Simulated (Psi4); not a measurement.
H₃OSi (SMILES [OH+]=[SiH2]), charge +1, singlet, at a GFN2-xTB geometry.

Here is a job for Psi4.
```
memory 2 GB

molecule {
1 1
O     0.96806077   -0.29274694   -0.01801030
Si   -0.52671752    0.13783196    0.00849571
H     1.90715119   -0.08140312   -0.00537859
H    -0.91460201    1.53346203    0.09340103
H    -1.36299003   -1.03973089   -0.06287995
}

set {
  basis sto-3g
}

energy('b3lyp5')
print_variables()
```

Question: Estimate the nuclear repulsion energy that B3LYP5/STO-3G in Psi4 1.11 returns for this input.

Answer: 59.6153 Eh

Question: What is the computed number of basis functions (B3LYP5/STO-3G)?

Answer: 17
